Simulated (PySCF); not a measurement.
Computed IR spectrum (relative IR intensity) of a molecule C3H5NOSi. Geometry optimised at PBE-D3(BJ)/def2-SVP. One conformer was computed; it need not be the lowest. All values below come from PBE-D3(BJ)/def2-SVP (PySCF 2.14.0). Frequencies are harmonic and unscaled.

Lines under 2 % of the strongest are left out, and lines within 2 cm⁻¹ are merged.

```json
[
 {"ν (cm⁻¹)": "123", "relative intensity": "3.3"},
 {"ν (cm⁻¹)": "162", "relative intensity": "2.0"},
 {"ν (cm⁻¹)": "277", "relative intensity": "45"},
 {"ν (cm⁻¹)": "368", "relative intensity": "12"},
 {"ν (cm⁻¹)": "481", "relative intensity": "3.8"},
 {"ν (cm⁻¹)": "594", "relative intensity": "2.2"},
 {"ν (cm⁻¹)": "654", "relative intensity": "3.3"},
 {"ν (cm⁻¹)": "712", "relative intensity": "22"},
 {"ν (cm⁻¹)": "733", "relative intensity": "18"},
 {"ν (cm⁻¹)": "769", "relative intensity": "2.6"},
 {"ν (cm⁻¹)": "813", "relative intensity": "11"},
 {"ν (cm⁻¹)": "848", "relative intensity": "24"},
 {"ν (cm⁻¹)": "861", "relative intensity": "100"},
 {"ν (cm⁻¹)": "892", "relative intensity": "7.4"},
 {"ν (cm⁻¹)": "920", "relative intensity": "29"},
 {"ν (cm⁻¹)": "1098", "relative intensity": "9.2"},
 {"ν (cm⁻¹)": "1245", "relative intensity": "2.5"},
 {"ν (cm⁻¹)": "1283", "relative intensity": "8.0"},
 {"ν (cm⁻¹)": "1517", "relative intensity": "3.7"},
 {"ν (cm⁻¹)": "1581", "relative intensity": "14"},
 {"ν (cm⁻¹)": "2188", "relative intensity": "40"},
 {"ν (cm⁻¹)": "3050", "relative intensity": "6.2"},
 {"ν (cm⁻¹)": "3096", "relative intensity": "8.8"},
 {"ν (cm⁻¹)": "3759", "relative intensity": "37"}
]
```

Problem. Pick the molecule that these values belong to.
A. O[Si@H]1C=CN=C1
B. C=C1N=C[SiH2]O1
C. O=C1CN=C[SiH2]1
D. N#CCC(=O)[SiH3]

Solution. A, O[Si@H]1C=CN=C1
